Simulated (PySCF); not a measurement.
CH5N2 (SMILES NC=[NH2+]), charge +1, singlet, at the geometry optimised at the base level.

PySCF was given this input:
```python
from pyscf import gto, scf, dft
from pyscf.hessian import thermo

mol = gto.Mole()
mol.atom = '''
    N     1.17596427    0.19063914    0.03849473
    C    -0.00472787   -0.40534163    0.15430722
    N    -1.17209955    0.14070018   -0.16463043
    H     1.29465676    1.14210245   -0.31353106
    H     2.02672293   -0.30222615    0.30716993
    H    -0.01663485   -1.42618066    0.54292467
    H    -1.26864987    1.08758568   -0.53527634
    H    -2.03478074   -0.38860679   -0.04418064
'''
mol.basis = '6-31g'
mol.charge = 1
mol.verbose = 3
mol.build()

mf = dft.RKS(mol)
mf.xc = 'pbe'
mf.kernel()
hess = mf.Hessian().kernel()
freq = thermo.harmonic_analysis(mf.mol, hess)
thermo.dump_normal_mode(mf.mol, freq)
th = thermo.thermo(mf, freq['freq_au'], 298.15, 101325)
thermo.dump_thermo(mf.mol, th)
```

Question: What does this run give for the zero-point energy, total energy, HOMO-LUMO gap, harmonic frequencies (imaginary ones negative)?

Answer: 
The zero-point energy is 45.5 kcal/mol, the total energy comes out as -150.1655 Eh and the HOMO-LUMO gap is 5.53 eV. The harmonic frequencies (imaginary ones negative) comes out as 513, 545, 689, 764, 831, 1049, 1054, 1118, 1386, 1405, 1642, 1707, 1751, 3188, 3486, 3499, 3607, 3608 cm⁻¹.

Question: Roughly what does it cost on one core?

Answer: about 40 core-seconds (a rough figure).
